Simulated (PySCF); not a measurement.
## Telling isomers of C7H8O apart by NMR

[PySCF 2.14: shieldings: GIAO PBE0/pcSseg-1; geometry from GFN2-xTB; rapidly exchanging positions averaged; no relativistic terms; a single conformation; gas phase]

Shifts are taken against calculated references (same method and geometry level): ¹H (σref 31.72), ¹³C (σref 186.93) vs TMS. Where no couplings were computed, multiplicities follow the n + 1 count of equivalent neighbours, and m marks all less simple cases (inequivalent or close neighbours, rings, F or P nearby). Shifts are as computed. Against solution values, carbons near 30 ppm lie about +3 ppm off and those near 130 ppm about +5 ppm. Of 1211 compounds with measured shifts, 218 miss one by over three times the rms of a fit or turn the order of signals round; such compounds aren't used in these exercises.

(1) Tabulate the signals of `C=CCc1ccoc1`, `O=CC#CC1CCC1` and their relative energies.

(2) What is the quickest way to tell C=CCc1ccoc1 from O=CC#CC1CCC1?

## Answers

(1) 
```tsv
SMILES	carbon types	δC	δH	E rel. (kcal/mol)
C=CCc1ccoc1	1×C 4×CH 2×CH2	149.6, 148.2, 143.5, 131.7, 119.5, 119.0, 36.0	7.48 (m, 1H), 7.38 (m, 1H), 6.59 (m, 1H), 6.03 (m, 1H), 5.49 (m, 1H), 5.20 (m, 1H), 3.30 (d, 2H)	0.0
O=CC#CC1CCC1	2×C 2×CH 3×CH2	181.2, 110.2, 88.5, 28.9, 23.5, 18.1	9.56 (s, 1H), 3.22 (m, 1H), 2.41 (m, 2H), 2.36 (m, 2H), 2.11 (m, 1H), 2.05 (m, 1H)	35.8
```

Energies are electronic energies at PBE0/pcSseg-1 on these geometries, without zero-point or thermal terms, each for the one conformer computed, which needn't be the lowest.

(2) Count the carbon signals: 7 against 6. The first has a terminal =CH2 carbon at 119.5 ppm, the second a propargylic sp3 CH at 23.5 ppm. Their most deshielded carbons lie at 149.6 and 181.2 ppm. In the proton spectra the most deshielded non-exchanging signals are 7.48 (m, 1H) and 9.56 (s, 1H).

Time and hardware: of two timed runs behind this (PBE0/pcSseg-1 NMR shielding; inputs of 16 atoms), the shorter took 30 s of wall time and the longer 34 s, on one thread of Arm Neoverse V1 (where recorded). Some hosts were shared with other jobs, which can slow a run.
